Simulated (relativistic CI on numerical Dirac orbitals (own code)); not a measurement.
# What each ingredient does to the levels of Mc LXXVII

Base calculation: Dirac-Coulomb-Breit CI, KLI orbitals optimised for each configuration, model QED, unscaled Slater integrals.

Configurations in the expansion (outside the closed core [Ar] 3d10): 4s2 4p6 4d3, 4s2 4p6 4d2 4f, 4s2 4p5 4d4, 4s 4p6 4d4, 4s 4p6 4d3 4f, 4s2 4p6 4d 4f 5s, 4s2 4p6 4d2 5s, 4s2 4p6 4d2 5p, 4s2 4p5 4d3 5s, 4s2 4p6 4d2 5d, 4s2 4p6 4d 4f2, 4s2 4p6 4f3, 4s 4p6 4d 4f3, 4s2 4p6 4f2 5s, 4s2 4p6 4f2 5p, 4s2 4p6 4d 5s2, 4s2 4p6 4f 5s2, 4s 4p6 4d 4f 5s2, 4s2 4p6 5s2 5p. Double excitations out of closed p, d and f shells are left out; levels of such configurations are missing from the list, as are those of other unlisted configurations, and high levels can miss mixing partners. These lack a partner that the ground configuration has and come out too high: 4s2 4p5 4d3 5s, 4s2 4p6 4d2 5d.

The lowest level and the first level of each name with at least 55 % of one term (blank where a level has no safe partner in the second run):

| Level | Base (eV) | Shift (eV) |
| --- | --- | --- |
| 4s2 4p6 4d3 2D_3/2 | 0.000 | 0.000 |
| 4s2 4p6 4d3 4F_5/2 | 175.809 | -0.303 |
| 4s2 4p6 4d3 4F_7/2 | 357.878 | -0.416 |
| 4s2 4p6 4d3 2H_11/2 | 369.241 | -0.627 |
| 4s2 4p6 4d3 2F_7/2 | 375.154 | +0.019 |
| 4s2 4p6 4d2 4f 4I°_9/2 | 546.119 | -0.894 |
| 4s2 4p5 4d4 2K°_15/2 | 687.737 | -0.671 |

At this charge energies of transitions that change n are usually good to better than 1 %, and those within a shell (Δn = 0) to a few per cent.

(1) One thing was changed in a second run, which moved the levels as shown. Which?
A. only the first 3 configurations
B. P86 correlation estimate
C. Breit term removed
D. QED terms removed

Answers

(1) A. Only the first 3 configurations. With fewer configurations the levels that remain lose their mixing partners.

LS names give the leading component of a level, which can be under half, so a name can repeat, a term be missing and a line seem to break the LS rules.

Of two timed runs behind this, the shorter took 0.21 s of wall time and the longer 1.5 s, on one thread of Arm Neoverse V2. The hosts were shared, so the times are rough.
